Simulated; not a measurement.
Program: an electronic-structure code. Geometries: PBE0-D4/def2-TZVP. ΔE: electronic, gas phase. CCSD(T)/CBS is the MP2 limit (def2-TZVPP, def2-QZVPP) plus CCSD(T) − MP2 in def2-TZVPP, frozen cores. DFT in def2-TZVPP. B3LYP here is the variant with VWN-RPA as its local correlation; programs differ in this. Elements past krypton have def2 core potentials. For In outer-core shells are correlated without core-valence functions, which leaves a few kJ/mol of doubt a bond. Scalar relativity is left out up to krypton. Each species was taken in one conformer, which may not be the lowest.

Consider the redistribution: `N[CH2][InH2]` + `[F][Zn][O][SiH3]` → `[SiH3][O][InH2]` + `N[CH2][Zn][F]`.

Q: Is it downhill or uphill in electronic energy at CCSD(T)/CBS, and by how much? (Best estimate.)

A: the program gave: Downhill: ΔE = -5.7 kcal/mol.

Q: What do these levels give: r2SCAN-D4, B3LYP-D4, ωB97X-V, ωB97M-V, PBE, B3LYP, HF/def2-TZVPP, HF/def2-QZVPP, MP2/def2-QZVPP, HF/CBS(def2), MP2/CBS(def2), CCSD/CBS(def2)? (Best estimate.)

A: the program gave: r2SCAN-D4 -8.1, B3LYP-D4 -7.8, ωB97X-V -6.1, ωB97M-V -6.8, PBE -9.0, B3LYP -7.8, HF/def2-TZVPP -2.6, HF/def2-QZVPP -1.7, MP2/def2-QZVPP -5.4, HF/CBS(def2) -1.6, MP2/CBS(def2) -6.0, CCSD/CBS(def2) -5.0 kcal/mol.

Largest T1 diagnostic among the species: 0.017.

From PBE to PBE0 (25 % exact exchange), in def2-TZVPP and without D4, ΔE moves by +2.1 kcal/mol. In def2-TZVPP, CCSD(T) changes the Hartree–Fock value by −2.4 kcal/mol (the triples alone add −0.7 kcal/mol) and MP2 changes it by −2.7 kcal/mol.

Wall times of runs on species here (7 to 9 atoms): PBE0-D4/def2-TZVPP single point (4 runs), 2.3 to 3.9 s each; PBE0-D4/def2-TZVP vibrational analysis (3 runs), 75 s to 1.8 min each. They ran on 2 to 4 threads of AMD EPYC 7R13 or Arm Neoverse V1 (where recorded). Some hosts were shared with other jobs. The program was a development build.
